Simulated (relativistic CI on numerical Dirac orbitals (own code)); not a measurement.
At30+: computed level list

Method of calculation: Dirac-Coulomb-Breit CI, orbitals from a KLI potential per configuration, model QED (radiative potential, 1s self-energy scaled to tabulated hydrogen-like ionisation energies), unscaled Slater integrals (own radial code, finite nucleus).

CI space (outside the closed core [Ar] 3d10): 4s²4p⁶4d¹⁰4f⁹, 4s²4p⁶4d¹⁰4f⁸5s, 4s²4p⁶4d⁹4f¹⁰, 4s²4p⁶4d¹⁰4f⁷5s², 4s²4p⁶4d¹⁰4f⁸5p, 4s²4p⁶4d⁸4f¹¹, 4s²4p⁵4d¹⁰4f¹⁰, 4s²4p⁶4d¹⁰4f⁸5d, 4s4p⁶4d¹⁰4f¹⁰, 4p⁶4d¹⁰4f¹¹, 4s4p⁵4d¹⁰4f¹¹. Levels of other configurations are missing.

The lowest level is 4s²4p⁶4d¹⁰4f⁹ ⁶H°15/2, with 59 % of that term; Hund's rules for 4s²4p⁶4d¹⁰4f⁹ give ⁶H° with J = 15/2, in agreement.

| No. | Configuration | Term | J | E (cm⁻¹) | % | Landé g | jj configuration (%) |
| --- | --- | --- | --- | --- | --- | --- | --- |
| 1 | 4s²4p⁶4d¹⁰4f⁹ | ⁶H° | 15/2 | 0.0 | 59 | 1.258 | 4f7/2^3 (73) |
| 2 | 4s²4p⁶4d¹⁰4f⁹ | ⁴F° | 9/2 | 25529.3 | 43 | 1.263 | 4f7/2^3 (81) |
| 3 | 4s²4p⁶4d¹⁰4f⁹ | ⁴G° | 11/2 | 29720.5 | 37 | 1.280 | 4f7/2^3 (69) |
| 4 | 4s²4p⁶4d¹⁰4f⁹ | ⁶H° | 13/2 | 42889.4 | 77 | 1.237 | 4f5/2^5 4f7/2^4 (80) |
| 5 | 4s²4p⁶4d¹⁰4f⁹ | ⁴D° | 3/2 | 47926.7 | 31 | 1.192 | 4f7/2^3 (86) |
| 6 | 4s²4p⁶4d¹⁰4f⁹ | ⁶F° | 11/2 | 58577.4 | 41 | 1.300 | 4f5/2^5 4f7/2^4 (74) |
| 7 | 4s²4p⁶4d¹⁰4f⁹ | ⁶F° | 7/2 | 64048.5 | 51 | 1.303 | 4f5/2^5 4f7/2^4 (65) |
| 8 | 4s²4p⁶4d¹⁰4f⁹ | ⁶H° | 9/2 | 64360.5 | 36 | 1.172 | 4f5/2^5 4f7/2^4 (76) |
| 9 | 4s²4p⁶4d¹⁰4f⁹ | ⁶H° | 15/2 | 65689.5 | 26 | 1.099 | 4f5/2^5 4f7/2^4 (65) |
| 10 | 4s²4p⁶4d¹⁰4f⁹ | ⁶H° | 7/2 | 67224.7 | 34 | 0.976 | 4f5/2^5 4f7/2^4 (56) |
| 11 | 4s²4p⁶4d¹⁰4f⁹ | ⁴G° | 5/2 | 67576.5 | 19 | 0.940 | 4f7/2^3 (55) |
| 12 | 4s²4p⁶4d¹⁰4f⁹ | ⁴D° | 1/2 | 79272.3 | 45 | -0.074 | 4f5/2^5 4f7/2^4 (86) |
| 13 | 4s²4p⁶4d¹⁰4f⁹ | ⁶F° | 5/2 | 79500.8 | 44 | 1.167 | 4f5/2^5 4f7/2^4 (73) |
| 14 | 4s²4p⁶4d¹⁰4f⁹ | ⁴K° | 17/2 | 86065.3 | 48 | 1.106 | 4f5/2^5 4f7/2^4 (99) |
| 15 | 4s²4p⁶4d¹⁰4f⁹ | ⁴M° | 21/2 | 90427.9 | 71 | 1.108 | 4f5/2^5 4f7/2^4 (90) |
| 16 | 4s²4p⁶4d¹⁰4f⁹ | ⁴L° | 19/2 | 92418.8 | 53 | 1.104 | 4f5/2^5 4f7/2^4 (93) |
| 17 | 4s²4p⁶4d¹⁰4f⁹ | ⁴P° | 5/2 | 96727.3 | 31 | 1.196 | 4f5/2^5 4f7/2^4 (58) |
| 18 | 4s²4p⁶4d¹⁰4f⁹ | ⁴I° | 13/2 | 99484.7 | 25 | 1.072 | 4f5/2^5 4f7/2^4 (82) |
| 19 | 4s²4p⁶4d¹⁰4f⁹ | ⁶H° | 11/2 | 103413.7 | 42 | 1.149 | 4f5/2^4 4f7/2^5 (51) |
| 20 | 4s²4p⁶4d¹⁰4f⁹ | ⁶H° | 9/2 | 103767.8 | 25 | 1.097 | 4f5/2^5 4f7/2^4 (42) |
| 21 | 4s²4p⁶4d¹⁰4f⁹ | ⁴P° | 3/2 | 105714.1 | 30 | 1.447 | 4f5/2^5 4f7/2^4 (65) |
| 22 | 4s²4p⁶4d¹⁰4f⁹ | ⁴G° | 11/2 | 105797.1 | 38 | 1.098 | 4f5/2^5 4f7/2^4 (60) |
| 23 | 4s²4p⁶4d¹⁰4f⁹ | ⁴D° | 7/2 | 107266.0 | 32 | 1.322 | 4f5/2^5 4f7/2^4 (47) |
| 24 | 4s²4p⁶4d¹⁰4f⁹ | ⁴F° | 9/2 | 113641.4 | 37 | 1.195 | 4f5/2^4 4f7/2^5 (59) |
| 25 | 4s²4p⁶4d¹⁰4f⁹ | ²K° | 15/2 | 116439.7 | 27 | 1.045 | 4f5/2^5 4f7/2^4 (81) |
| 26 | 4s²4p⁶4d¹⁰4f⁹ | ²H° | 9/2 | 118556.8 | 29 | 0.953 | 4f5/2^5 4f7/2^4 (80) |
| 27 | 4s²4p⁶4d¹⁰4f⁹ | ⁴F° | 3/2 | 122741.4 | 46 | 0.739 | 4f5/2^5 4f7/2^4 (65) |
| 28 | 4s²4p⁶4d¹⁰4f⁹ | ⁴G° | 7/2 | 122878.3 | 36 | 1.003 | 4f5/2^5 4f7/2^4 (75) |
| 29 | 4s²4p⁶4d¹⁰4f⁹ | ⁴F° | 5/2 | 125989.7 | 33 | 0.907 | 4f5/2^5 4f7/2^4 (73) |
| 30 | 4s²4p⁶4d¹⁰4f⁹ | ⁴I° | 15/2 | 128836.1 | 33 | 1.049 | 4f5/2^4 4f7/2^5 (82) |
| 31 | 4s²4p⁶4d¹⁰4f⁹ | ⁴H° | 11/2 | 129149.5 | 38 | 1.115 | 4f5/2^5 4f7/2^4 (60) |
| 32 | 4s²4p⁶4d¹⁰4f⁹ | ⁴D° | 5/2 | 131254.4 | 25 | 1.153 | 4f5/2^4 4f7/2^5 (64) |
| 33 | 4s²4p⁶4d¹⁰4f⁹ | ²F° | 7/2 | 131858.5 | 42 | 1.168 | 4f5/2^4 4f7/2^5 (64) |
| 34 | 4s²4p⁶4d¹⁰4f⁹ | ²I° | 13/2 | 132282.5 | 28 | 1.079 | 4f5/2^5 4f7/2^4 (53) |
| 35 | 4s²4p⁶4d¹⁰4f⁹ | ²D° | 3/2 | 133903.3 | 29 | 1.104 | 4f5/2^4 4f7/2^5 (47) |
| 36 | 4s²4p⁶4d¹⁰4f⁹ | ⁴M° | 17/2 | 137594.2 | 49 | 1.036 | 4f5/2^4 4f7/2^5 (75) |
| 37 | 4s²4p⁶4d¹⁰4f⁹ | ⁴H° | 13/2 | 141129.0 | 31 | 1.093 | 4f5/2^5 4f7/2^4 (57) |
| 38 | 4s²4p⁶4d¹⁰4f⁹ | ⁴M° | 19/2 | 142839.9 | 68 | 1.075 | 4f5/2^4 4f7/2^5 (94) |
| 39 | 4s²4p⁶4d¹⁰4f⁹ | ⁴L° | 17/2 | 143067.5 | 47 | 1.075 | 4f5/2^4 4f7/2^5 (71) |
| 40 | 4s²4p⁶4d¹⁰4f⁹ | ⁴P° | 1/2 | 143974.7 | 63 | 1.554 | 4f5/2^4 4f7/2^5 (77) |
| 41 | 4s²4p⁶4d¹⁰4f⁹ | ⁶P° | 5/2 | 144520.2 | 32 | 1.164 | 4f5/2^4 4f7/2^5 (60) |
| 42 | 4s²4p⁶4d¹⁰4f⁹ | ⁶P° | 7/2 | 145002.0 | 45 | 1.419 | 4f5/2^4 4f7/2^5 (64) |
| 43 | 4s²4p⁶4d¹⁰4f⁹ | ⁴I° | 11/2 | 146079.6 | 25 | 1.097 | 4f5/2^4 4f7/2^5 (60) |
| 44 | 4s²4p⁶4d¹⁰4f⁹ | ⁴G° | 9/2 | 149936.7 | 27 | 1.031 | 4f5/2^5 4f7/2^4 (47) |
| 45 | 4s²4p⁶4d¹⁰4f⁹ | ⁴L° | 13/2 | 154871.9 | 31 | 0.975 | 4f5/2^4 4f7/2^5 (50) |

Energies count from the lowest computed level; ° marks odd parity. Filled j subshells are mostly left out of the jj labels.

The mean weight of the leading LS term, summed over parents, in these 45 levels is 39 %, and that of the leading jj configuration (from the same eigenvectors) 69 %, so jj coupling describes them better and the LS labels are nominal.

At this charge energies of transitions that change n are usually good to better than 1 %, and those within a shell (Δn = 0) to a few per cent. Terms inside the open d or f shell come out 10 to 20 % too wide with unscaled integrals.

LS names give the leading component of a level, which can be under half, so a name can repeat, a term be missing and a line seem to break the LS rules.

The calculation behind this took 13 s on one thread (processor not recorded).
